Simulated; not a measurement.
Neutral californium, configuration [Rn] 5f9 7s2 7p1 (not the ground configuration).

Calculated with a radial shooting solver on a logarithmic mesh with Libxc functionals: Dirac Kohn-Sham, PBEsol, spin-unpolarised, spherical densities, finite nucleus; open shells are shared between the two j in proportion to 2j + 1; Fermi nuclear charge, rms radius 5.84 fm (estimated from 0.836 A^(1/3) + 0.57 fm).

Energy parts (Ry):
total: -66135.0741
kinetic: 83932.6092
electron-nucleus: -173409.2821
Hartree: 24403.5885
exchange-correlation: -1061.9897

Orbitals (lengths in bohr, moments of r in powers of bohr; r(90%) holds 90 % of the orbital's charge):
orbital,occ.,eigenvalue (Ry),<r^4>,r(90%)
1s1/2,2,-9927.639,1.393e-07,0.0231
2s1/2,2,-1900.590,0.00001826,0.0814
2p1/2,2,-1839.528,0.00001019,0.0700
2p3/2,4,-1452.702,0.00002158,0.0848
3s1/2,2,-489.6932,0.0006480,0.198
3p1/2,2,-461.1874,0.0005412,0.190
3p3/2,4,-370.5949,0.0009329,0.217
3d3/2,4,-325.4016,0.0005803,0.193
3d5/2,6,-307.7207,0.0006751,0.201
4s1/2,2,-129.5817,0.01274,0.414
4p1/2,2,-116.3616,0.01273,0.415
4p3/2,4,-91.99033,0.02067,0.468
4d3/2,4,-70.98903,0.02088,0.471
4d5/2,6,-66.61379,0.02376,0.486
4f5/2,6,-38.93743,0.02275,0.482
4f7/2,8,-37.73813,0.02419,0.489
5s1/2,2,-29.93256,0.2118,0.832
5p1/2,2,-24.52782,0.2461,0.865
5p3/2,4,-18.31400,0.4048,0.979
5d3/2,4,-10.37082,0.6346,1.10
5d5/2,6,-9.44480,0.7346,1.14
6s1/2,2,-4.57660,5.017,1.84
6p1/2,2,-2.95625,7.997,2.07
6p3/2,4,-1.95147,15.86,2.45
5f5/2,3.85714,-0.86216,5.153,1.79
5f7/2,5.14286,-0.73553,6.111,1.86
7s1/2,2,-0.44480,315.2,5.20
7p1/2,0.333333,-0.19401,964.7,6.87
7p3/2,0.666667,-0.12590,2037,8.28

The highest occupied level is 7p3/2 at -1.713 eV. Summed over all electrons, <r^2> = 110.5 bohr^2, which gives a Langevin (diamagnetic) susceptibility term of -87.5 x 10^-6 cm^3/mol. The density falls to 0.001 e/bohr^3 at r = 5.41 bohr.

The calculation behind this took 0.28 s on one thread (processor not recorded).
